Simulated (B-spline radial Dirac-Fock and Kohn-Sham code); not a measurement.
# Energy-loss ionisation edge N3 of Rn

System: neutral radon, [Xe] 4f14 5d10 6s2 6p6. Level of theory: the first Born approximation with generalised oscillator strengths from a Dirac-Hartree-Slater potential (longitudinal and transverse terms; continuum final states only, so no white lines or fine structure); an atomic code on a B-spline grid. The edge is taken at 768.0 eV (tabulated value).

Partial cross sections σ(β, Δ) in barn, integrated over a window Δ above the edge and up to the collection semi-angle β, for parallel illumination:

| E₀ (kV) | β (mrad) | Δ = 25 eV | Δ = 50 eV | Δ = 100 eV | Δ = 200 eV | Δ = 300 eV |
| --- | --- | --- | --- | --- | --- | --- |
| 60 | 50 | 261 | 504 | 951 | 1720 | 2340 |
| 80 | 100 | ? | ? | ? | ? | ? |
| 100 | 10 | 86.6 | 164 | 304 | 526 | 689 |
| 100 | 50 | 211 | 408 | 776 | 1420 | 1960 |
| 100 | 100 | 244 | 474 | 906 | 1710 | 2440 |
| 120 | 5 | 44.1 | 83.2 | 152 | 258 | 334 |
| 120 | 50 | 195 | 379 | 721 | 1330 | 1840 |
| 120 | 100 | 221 | 430 | 823 | 1560 | 2220 |
| 200 | 5 | 53.6 | 102 | 188 | 324 | 424 |
| 200 | 20 | 125 | 240 | 452 | 810 | 1090 |
| 200 | 50 | 161 | 312 | 596 | 1110 | 1560 |
| 200 | 100 | 173 | 335 | 641 | 1210 | 1720 |
| 300 | 10 | 89.8 | 172 | 322 | 571 | 764 |
| 300 | 20 | 117 | 226 | 428 | 774 | 1050 |

Question: Give the row for 80 kV and 100 mrad.

Answer: 275 b for 25 eV, 535 b for 50 eV, 1020 b for 100 eV, 1930 b for 200 eV, 2740 b for 300 eV.

Values without a named source are computed, but for edge energies of neutral atoms, which are taken from tables.
